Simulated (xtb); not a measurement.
Relaxation of [H3O4Si]− (intended: bonds 3 H–O, 4 O–Si; torsions set: O3-Si2-O4-H7 = 0 deg, O3-Si2-O5-H8 = 0 deg). Method: GFN2-xTB in xtb.

```bash
xtb start.xyz --gfn 2 --chrg -1 --uhf 0 --ohess vtight --cycles 600 --iterations 500
```

```xyz
8

O     -0.681128    -0.360769     1.860785
Si    -0.202985     0.086145     0.464682
O      0.765244    -1.014645    -0.365094
O     -1.389788     0.433039    -0.675543
O      0.723555     1.493015     0.415227
H      0.470781    -1.900739    -0.177079
H     -1.221339    -0.060841    -1.470667
H      1.535556     1.325100    -0.052119
```

Output:

```
   -------------------------------------------------
          |                Calculation Setup                |
           -------------------------------------------------

          program call               : xtb start.xyz --gfn 2 --chrg -1 --uhf 0 --ohess vtight --cycles 600 --iterations 500
          coordinate file            : start.xyz


           -------------------------------------------------
          |                 G F N 2 - x T B                 |
           -------------------------------------------------

        Reference                      10.1021/acs.jctc.8b01176
      * Hamiltonian:
        H0-scaling (s, p, d)           1.850000    2.230000    2.230000
        zeta-weighting                 0.500000
      * Dispersion:
        s8                             2.700000
        a1                             0.520000
        a2                             5.000000
        s9                             5.000000
      * Repulsion:
        kExp                           1.500000    1.000000
        rExp                           1.000000
      * Coulomb:
        alpha                          2.000000
        third order                    shell-resolved
        anisotropic                    true
        a3                             3.000000
        a5                             4.000000
        cn-shift                       1.200000
        cn-exp                         4.000000
        max-rad                        5.000000


          ...................................................
          :                      SETUP                      :
          :.................................................:
          :  # basis functions                  29          :
          :  # atomic orbitals                  28          :
          :  # shells                           14          :
          :  # electrons                        32          :
          :  max. iterations                   500          :
          :  Hamiltonian                  GFN2-xTB          :
          :  restarted?                      false          :
          :  GBSA solvation                  false          :
          :  PC potential                    false          :
          :  electronic temp.          300.0000000     K    :
          :  accuracy                    1.0000000          :
          :  -> integral cutoff          0.2500000E+02      :
          :  -> integral neglect         0.1000000E-07      :
          :  -> SCF convergence          0.1000000E-05 Eh   :
          :  -> wf. convergence          0.1000000E-03 e    :
          :  Broyden damping             0.4000000          :
          :  net charge                         -1          :
          :  unpaired electrons                  0          :
          ...................................................

 iter      E             dE          RMSdq      gap      omega  full diag
   1    -19.9690395 -0.199690E+02  0.793E+00   10.50       0.0  T
   2    -20.0112922 -0.422527E-01  0.605E+00    8.89       1.0  T
   3    -20.0143131 -0.302097E-02  0.313E+00    9.03       1.0  T
   4    -20.0088933  0.541981E-02  0.152E+00    8.53       1.0  T
   5    -20.0163834 -0.749006E-02  0.357E-01    9.13       1.0  T
   6    -20.0169775 -0.594123E-03  0.185E-01    8.98       1.0  T
   7    -20.0169374  0.400662E-04  0.117E-01    9.07       1.0  T
   8    -20.0170174 -0.799889E-04  0.926E-03    9.02       3.8  T
   9    -20.0170178 -0.316569E-06  0.297E-03    9.02      11.9  T
  10    -20.0170178 -0.858758E-08  0.128E-03    9.02      27.6  T
  11    -20.0170178 -0.563622E-08  0.645E-04    9.02      54.9  T
  12    -20.0170178 -0.209269E-08  0.138E-04    9.02     255.6  T

   *** convergence criteria satisfied after 12 iterations ***

         #    Occupation            Energy/Eh            Energy/eV
      -------------------------------------------------------------
         1        2.0000           -0.5649715             -15.3737
       ...           ...                  ...                  ...
        10        2.0000           -0.2710122              -7.3746
        11        2.0000           -0.2564202              -6.9775
        12        2.0000           -0.2473981              -6.7320
        13        2.0000           -0.2322602              -6.3201
        14        2.0000           -0.2171084              -5.9078
        15        2.0000           -0.1834125              -4.9909
        16        2.0000           -0.1832124              -4.9855 (HOMO)
        17                          0.1481896               4.0324 (LUMO)
        18                          0.1768480               4.8123
        19                          0.2294188               6.2428
        20                          0.2713354               7.3834
        21                          0.3706490              10.0859
       ...                                ...                  ...
[...]
 Mol. α(0) /au        :         58.079716


Wiberg/Mayer (AO) data.
largest (>0.10) Wiberg bond orders for each atom

 ---------------------------------------------------------------------------
     #   Z sym  total        # sym  WBO       # sym  WBO       # sym  WBO
 ---------------------------------------------------------------------------
     1   8 O    1.969 --     2 Si   1.802
     2  14 Si   4.510 --     1 O    1.802     4 O    0.940     5 O    0.895
                             3 O    0.876
     3   8 O    1.958 --     6 H    0.941     2 Si   0.876
     4   8 O    1.997 --     2 Si   0.940     7 H    0.927
     5   8 O    1.973 --     8 H    0.942     2 Si   0.895
     6   1 H    0.943 --     3 O    0.941
     7   1 H    0.934 --     4 O    0.927
     8   1 H    0.943 --     5 O    0.942
 ---------------------------------------------------------------------------

Topologies differ in total number of bonds
Writing topology from bond orders to xtbtopo.mol

molecular dipole:
                 x           y           z       tot (Debye)
 q only:        0.694      -0.028      -0.926
   full:        1.003      -0.001      -1.499       4.583
molecular quadrupole (traceless):
                xx          xy          yy          xz          yz          zz
 q only:        0.306       0.485       3.233       4.264       0.288      -3.538
  q+dip:        0.098       0.662       4.297       5.684       0.284      -4.396
   full:        0.668       0.787       5.357       6.440       0.405      -6.025

           -------------------------------------------------
          |                Geometry Summary                 |
           -------------------------------------------------

      molecular mass/u    :       95.1069406
   center of mass at/Å    :       -0.1472796       0.0073344       0.1906694
  moments of inertia/u·Å² :        0.1197390E+03   0.1268799E+03   0.1286026E+03
rotational constants/cm⁻¹ :        0.1407864E+00   0.1328630E+00   0.1310831E+00

 * 6 selected distances

     #   Z          #   Z                                           value/Å
     1   8 O        2  14 Si                                      1.5370119
     2  14 Si       4   8 O                                       1.6726746
     2  14 Si       5   8 O                                       1.6922851 (max)
     3   8 O        6   1 H                                       0.9506900
     4   8 O        7   1 H                                       0.9530126
     5   8 O        8   1 H                                       0.9506772 (min)
Molecule has no symmetry elements
It seems to be the C1 point group

 * 2 distinct bonds (by element types)

   Z      Z             #   av. dist./Å        max./Å        min./Å
   1 H    8 O           3     0.9514599     0.9530126     0.9506772
   8 O   14 Si          3     1.6339905     1.6922851     1.5370119

           -------------------------------------------------
          |               Frequency Printout                |
           -------------------------------------------------
 projected vibrational frequencies (cm⁻¹)
eigval :       -0.00    -0.00    -0.00     0.00     0.00     0.00
eigval :      118.76   181.78   207.99   260.27   286.42   315.74
eigval :      344.14   366.21   668.66   704.28   749.81   923.16
eigval :      936.73   947.73  1268.77  3704.06  3745.86  3747.54
 reduced masses (amu)
   1: 15.55   2: 18.61   3: 16.71   4: 17.99   5: 17.40   6: 15.75   7:  5.41   8:  6.22
   9:  3.01  10: 12.14  11: 10.64  12: 16.40  13: 17.82  14: 17.56  15: 17.72  16: 20.40
  17: 19.68  18:  2.58  19:  3.53  20:  3.81  21: 20.75  22:  1.88  23:  1.88  24:  1.88
 IR intensities (km·mol⁻¹)
   1:  2.49   2:  9.26   3:  3.65   4: 13.12   5:  7.50   6:  2.71   7: 31.11   8: 56.74
   9:102.18  10: 16.19  11:  6.00  12: 20.83  13:101.23  14:168.59  15:122.65  16:379.08
  17:288.08  18:104.01  19:139.14  20:184.43  21:422.26  22:  1.33  23:  2.40  24:  1.77
 Raman intensities (Ä⁴*amu⁻¹)
   1:  0.00   2:  0.00   3:  0.00   4:  0.00   5:  0.00   6:  0.00   7:  0.00   8:  0.00
   9:  0.00  10:  0.00  11:  0.00  12:  0.00  13:  0.00  14:  0.00  15:  0.00  16:  0.00
  17:  0.00  18:  0.00  19:  0.00  20:  0.00  21:  0.00  22:  0.00  23:  0.00  24:  0.00
 output can be read by thermo (or use thermo option).
 writing <g98.out> molden fake output.
 recommended (thermochemical) frequency scaling factor: 1.0
           -------------------------------------------------
          |             Thermodynamic Functions             |
           -------------------------------------------------

c1  symmetry found (for desy threshold:  0.10E+00) used in thermo

          ...................................................
          :                      SETUP                      :
          :.................................................:
          :  # frequencies                          18      :
          :  # imaginary freq.                       0      :
          :  linear?                             false      :
          :  only rotor calc.                    false      :
          :  symmetry                               c1      :
          :  rotational number                       1      :
          :  scaling factor                  1.0000000      :
          :  rotor cutoff                   50.0000000 cm⁻¹ :
          :  imag. cutoff                  -20.0000000 cm⁻¹ :
          :.................................................:

    mode    ω/cm⁻¹     T·S(HO)/kcal·mol⁻¹    T·S(FR)/kcal·mol⁻¹   T·S(vib)
   ------------------------------------------------------------------------
       1    118.76    -0.93037 ( 96.95%)    -0.79995 (  3.05%)    -0.92640
       2    181.78    -0.68874 ( 99.43%)    -0.67395 (  0.57%)    -0.68865
       3    207.99    -0.61455 ( 99.67%)    -0.63407 (  0.33%)    -0.61461
       4    260.27    -0.49492 ( 99.86%)    -0.56769 (  0.14%)    -0.49502
       5    286.42    -0.44574 ( 99.91%)    -0.53934 (  0.09%)    -0.44583
   ------------------------------------------------------------------------

   temp. (K)  partition function   enthalpy   heat capacity  entropy
                                   cal/mol     cal/K/mol   cal/K/mol   J/K/mol
 298.15  VIB   25.3                 2726.417     17.777     15.549
         ROT  0.107E+06              888.752      2.981     25.990
         INT  0.270E+07             3615.170     20.758     41.539
         TR   0.897E+27             1481.254      4.968     39.551
         TOT                        5096.4238    25.7257    81.0898   339.2797

       T/K    H(0)-H(T)+PV         H(T)/Eh          T*S/Eh         G(T)/Eh
   ------------------------------------------------------------------------
    298.15    0.812167E-02    0.524956E-01    0.385284E-01    0.139672E-01
   ------------------------------------------------------------------------

         :::::::::::::::::::::::::::::::::::::::::::::::::::::
         ::                  THERMODYNAMIC                  ::
         :::::::::::::::::::::::::::::::::::::::::::::::::::::
         :: total free energy         -19.902363741346 Eh   ::
         ::.................................................::
         :: total energy              -19.916330948656 Eh   ::
         :: zero point energy           0.044373917603 Eh   ::
         :: G(RRHO) w/o ZPVE           -0.030406710292 Eh   ::
         :: G(RRHO) contrib.            0.013967207310 Eh   ::
         :::::::::::::::::::::::::::::::::::::::::::::::::::::

optimized geometry written to: xtbopt.xyz


           -------------------------------------------------
          | TOTAL ENERGY              -19.916330948656 Eh   |
          | TOTAL ENTHALPY            -19.863835362825 Eh   |
          | TOTAL FREE ENERGY         -19.902363741346 Eh   |
          | GRADIENT NORM               0.000086847255 Eh/α |
          | HOMO-LUMO GAP               9.602581305188 eV   |
           -------------------------------------------------
```

Outcome: the intended bonds are there; minimum. Bonds are judged by distance (1.2 times the sum of covalent radii, 1.32 for bridging hydrogen, 1.5 where pieces are held stiffly; atoms across a flat four-ring of two O, N, S or halogen bridges, and doubly bridged s-block atoms, are not joined).
